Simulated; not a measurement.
Consider the ligand exchange at the Al–C bond: `[CH3][Al]([Cl])[I]` + HCl → `[Cl][Al]([Cl])[I]` + CH₄.

Isolated molecules relaxed with PBE0-D4/def2-TZVP; ΔE leaves out vibrations. CBS: MP2 limit from def2 TZ/QZ plus the TZ coupled-cluster correction, frozen cores. This one scheme is used for every species. Functionals use def2-TZVPP. Elements past krypton have def2 core potentials. For I outer-core shells are correlated without core-valence functions, which leaves a few kJ/mol of doubt a bond.

```tsv
species	r2SCAN-D4 energy (Eh)
`[CH3][Al]([Cl])[I]`	-1040.47081
HCl	-460.78592
`[Cl][Al]([Cl])[I]`	-1460.81443
CH₄	-40.50108
```

Task: Work out ΔE.

Result: ΔE = (-1460.81443) + (-40.50108) − (-1040.47081) − (-460.78592) = -0.05878 Eh = -1.60 eV. CCSD(T)/CBS gives -1.58 eV.

Largest T1 diagnostic among the species: 0.008.

In def2-TZVPP, CCSD(T) changes the Hartree–Fock value by +0.16 eV (the triples alone add +0.01 eV) and MP2 changes it by +0.11 eV. Leaving LDA and LC-ωPBE aside and taking each functional with its dispersion term where it has one, the values, not all of them listed here, spread over 0.14 eV, from BHLYP-D4 to PBE-D4. LDA lies +0.06 eV from PBE without D4.

Wall times of runs on species here (2 to 7 atoms): PBE-D4/def2-TZVPP single point (4 runs), 0.25 to 3.1 s each; BHLYP-D4/def2-TZVPP single point (4 runs), 0.25 to 5.5 s each; PBE0-D4/def2-TZVP relaxation (4 runs), 0.65 to 24 s each; PBE0-D4/def2-TZVP vibrational analysis (4 runs), 1.5 s to 2.1 min each. They ran on 2 threads (processor not recorded). The program was a development build.
